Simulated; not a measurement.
Born–Oppenheimer molecular dynamics of Cl₄H₂STi (8 atoms, charge 0, multiplicity 1). It starts at the highest image of a converged band. Of that band: The profile has 2 maxima (images 2, 5) with wells between them (image 3): this band takes more than one step, which may be the mechanism or a detour left from its start path. A structure lower than the last end lies on the path between it and the top, so the climb from that side starts below the end, which may itself be a saddle point or a shallow side well. A vibrational analysis at the climbing image gives one clearly imaginary mode, 213i cm⁻¹: a first-order saddle point.

These are results of RKS PBE-D4/def2-SVP, not measurements.

```
ensemble                      : NVE (velocity Verlet)
time step                     : 0.5 fs
steps asked                   : 200
starting velocities drawn for : 100 K
seed                          : 8265
```

First frame:

```xyz
8
Properties=species:S:1:pos:R:3
Ti -0.547 0.070 -0.211
Cl -0.273 1.044 2.291
Cl 1.237 -1.117 0.182
Cl -0.166 2.085 -0.936
Cl -1.272 -0.915 -2.026
S -2.636 -0.486 0.979
H -2.258 -1.798 1.039
H -1.490 0.245 2.110
```

Q: How far do the bonds stretch over the last three quarters of this one trajectory? (Pairs bonded in most of those frames.)

A: 
```json
{"bond": "Ti1–Cl2", "mean (Å)": "2.763", "spread (Å)": "0.009", "shortest": "2.75", "longest": "2.78"}
{"bond": "Ti1–Cl3", "mean (Å)": "2.169", "spread (Å)": "0.014", "shortest": "2.15", "longest": "2.19"}
{"bond": "Ti1–Cl4", "mean (Å)": "2.172", "spread (Å)": "0.005", "shortest": "2.17", "longest": "2.18"}
{"bond": "Ti1–Cl5", "mean (Å)": "2.186", "spread (Å)": "0.013", "shortest": "2.17", "longest": "2.20"}
{"bond": "Ti1–S6", "mean (Å)": "2.474", "spread (Å)": "0.010", "shortest": "2.46", "longest": "2.49"}
{"bond": "Cl2–H8", "mean (Å)": "1.452", "spread (Å)": "0.031", "shortest": "1.40", "longest": "1.51"}
{"bond": "S6–H7", "mean (Å)": "1.367", "spread (Å)": "0.002", "shortest": "1.36", "longest": "1.37"}
```

Mean temperature of the second half: 28 K. The conserved energy stayed within 0.0037 meV per atom of its start (net change 0 meV per atom), so the integration is sound. A run of 0.1 ps of so small a system gives no equilibrium averages. The orbitals stay closed-shell, which can raise the energy where a bond breaks towards radicals; this wasn't checked here.

Time of the run: 5.2 min on 4 threads of AMD EPYC 7B13 (Zen 3), with other jobs on the host, peak memory 0.25 GiB.
